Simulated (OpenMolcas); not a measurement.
## At⁵⁺: effect of the active space

```yaml
Program: OpenMolcas
Method: MS-CASPT2 or its RAS form, IPEA 0.25 Eh, imaginary shift 0.1 Eh
Basis: ANO-R2
Scalar_Hamiltonian: X2C, finite nucleus
Spin-orbit_coupling: state interaction with AMFI integrals over the reference wave functions, term energies averaged over their components
```

A. 2 electrons in 4 orbitals (6s 6p); 2S+1 = 3 even, 3 roots; 2S+1 = 1 even, 7 roots; 2S+1 = 3 odd, 3 roots; 2S+1 = 1 odd, 3 roots; closed shells correlated: 5d; CASPT2 step about 2.5 core-seconds
B. 2 electrons in 8 orbitals (6s 6p 7s 7p); 2S+1 = 3 even, 3 roots; 2S+1 = 1 even, 7 roots; 2S+1 = 3 odd, 3 roots; 2S+1 = 1 odd, 3 roots; closed shells correlated: 5d; CASPT2 step of the order of 5 core-seconds
C. 2 electrons in 9 orbitals (RAS2 6s 6p; RAS3 6d, at most 2 electrons); 2S+1 = 3 even, 3 roots; 2S+1 = 1 even, 7 roots; 2S+1 = 3 odd, 3 roots; 2S+1 = 1 odd, 3 roots; closed shells correlated: 5d; CASPT2 step of the order of 5 core-seconds

Energies in cm-1 above 6s2 1S0.

```tsv
Level	A	B	C
6s2 1S0	0.0	0.0	0.0
6s 6p 3P* 0	96130	95870	96530
6s 6p 3P* 1	102390	102080	102740
6s 6p 3P* 2	131270	131010	131630
6s 6p 1P* 1	150860	150470	151470
6p2 3P0	221190	221760	221910
```

Among A to C the level of the table that moves most is 6s 6p 1P* 1, by 1000 cm-1 (lowest in B, highest in C). Moves below CASPT2's spread within the term are not significant.

Over all roots computed the reference weight is 0.89 to 0.95 in A, 0.87 to 0.95 in B; the roots of lowest weight are the least certain, and an intruder state may touch them. Spin-orbit splittings of 6p shells tend to come out small when the coupling is added on scalar orbitals. The ¹D term of p² mixes with s d, which this space lacks (holds for A; B). Active for correlation alone: 7p 7s; no level in the range computed is led by a configuration that fills them, so any true level of that kind is missing (holds for B). Active for correlation alone: 6d; no level in the range computed is led by a configuration that fills it, so any true level of that kind is missing (holds for C). Levels of configurations outside the active space are missing. Levels that lie high or do not pair safely by name in every column are left out.

* marks odd parity.
